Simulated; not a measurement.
cis-Cu(NCS)2(en)2 (C6H16CuN6S2). Charge 0, multiplicity 2. Geometry PBE-D4/def2-SVP, basis def2-TZVP.

Cartesian coordinates in Å:
```
C 2.633 2.227 -0.443
C -1.605 -0.627 -2.469
C -0.198 1.714 1.956
C -1.094 2.369 0.901
C 0.989 -2.417 -0.268
C -0.437 -2.897 0.012
Cu 0.365 0.565 -0.756
N 2.331 1.179 -0.956
N -1.478 0.151 -1.551
N 0.300 0.426 1.465
N -0.360 2.468 -0.370
N 1.067 -1.319 -1.247
N -1.266 -1.916 0.724
S 2.929 3.659 0.262
S -1.718 -1.720 -3.656
H -0.343 -0.386 1.600
H 1.206 0.192 1.883
H -0.759 1.642 2.916
H 0.674 2.378 2.137
H -1.993 1.746 0.715
H -1.442 3.362 1.264
H 0.418 3.152 -0.306
H -0.981 2.725 -1.148
H 0.635 -1.604 -2.145
H 2.044 -1.046 -1.431
H 1.578 -3.293 -0.624
H 1.463 -2.071 0.674
H -0.891 -3.231 -0.953
H -0.344 -3.804 0.646
H -2.083 -2.391 1.126
H -1.640 -1.235 0.042
```

```json
{"run": "A", "HOMO (eV)": "-5.30", "LUMO (eV)": "-4.08"}
{"run": "B", "HOMO (eV)": "-6.32", "LUMO (eV)": "-2.97"}
{"run": "C", "HOMO (eV)": "-8.87", "LUMO (eV)": "2.51"}
{"run": "D", "HOMO (eV)": "-4.96", "LUMO (eV)": "-4.20"}
```

Single mean-field runs in def2-TZVP are fitted with def2-universal-jkfit. Another isomer (doublet) lies 0.32 eV lower at PBE0-D4/def2-TZVP; other spin states weren't run for this one.

HOMO and LUMO are taken over both spins.

Q: The runs used HF, PBE, PBE0, r2SCAN. Estimate which is which.

A: A r2SCAN (0 % exact exchange); B PBE0 (25 % exact exchange); C HF (100 % exact exchange); D PBE (0 % exact exchange). Exact exchange lowers occupied and raises empty levels; among semilocal functionals meta-GGAs tend to open the gap a little, and such runs are hard to tell apart. The gap grows from 0.76 eV (PBE) to 11.38 eV (HF).

Cost: 4 timed runs behind this (inputs of 31 atoms) needed 8.6 to 15 s of wall time each, on one NVIDIA H100 GPU, with 2 threads of AMD EPYC 7R13. Of these: PBE-D4/def2-TZVP single point, 10 s; PBE0-D4/def2-TZVP single point, 11 s. Launch command: `dft run in.yaml --threads 2 --pin off --events-out ev --progress --plain --max-ram 20480MiB --backend cuda --devices 0, --max-vram 18GiB`. The times give a sense of scale, and aren't a controlled comparison. The hosts and some GPUs were shared, so the times are rough. The program was a development build.
